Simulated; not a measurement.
Calculated with an electronic-structure code (gas phase, PBE0-D4/def2-TZVP geometries, no zero-point term in ΔE). CCSD(T)/CBS is the MP2 limit (def2-TZVPP, def2-QZVPP) plus CCSD(T) − MP2 in def2-TZVPP, frozen cores. DFT in def2-TZVPP. One conformer a species, not always the lowest.

`CO[SiH](O)S` + `CSC` → `CCSC` + `O[SiH](O)S`  (formal exchange of groups at a C–O bond)

Is it downhill or uphill in electronic energy at CCSD(T)/CBS, and by how much? (An estimate is asked.)

Computed: Downhill: ΔE = -58.2 kJ/mol.

What do these levels give: PBE-D4, r2SCAN-D4, ωB97X-V, PBE, SCS-MP2/def2-TZVPP, SCS-MP2/def2-QZVPP? (Best estimate.)

The calculation gave: PBE-D4 -54.5, r2SCAN-D4 -54.2, ωB97X-V -50.8, PBE -54.0, SCS-MP2/def2-TZVPP -55.5, SCS-MP2/def2-QZVPP -56.9 kJ/mol.

Largest T1 diagnostic among the species: 0.011.

In def2-TZVPP, CCSD(T) changes the Hartree–Fock value by −12.7 kJ/mol (the triples alone add −1.3 kJ/mol) and MP2 changes it by −18.3 kJ/mol.

Wall-clock times of runs on species here: PBE0-D4/def2-TZVP vibrational analysis (3 runs), 67 s to 2.1 min each. They ran on 2 to 4 threads of Arm Neoverse V1 or Intel Xeon Platinum 8175M (where recorded). Some shared hosts; development build.
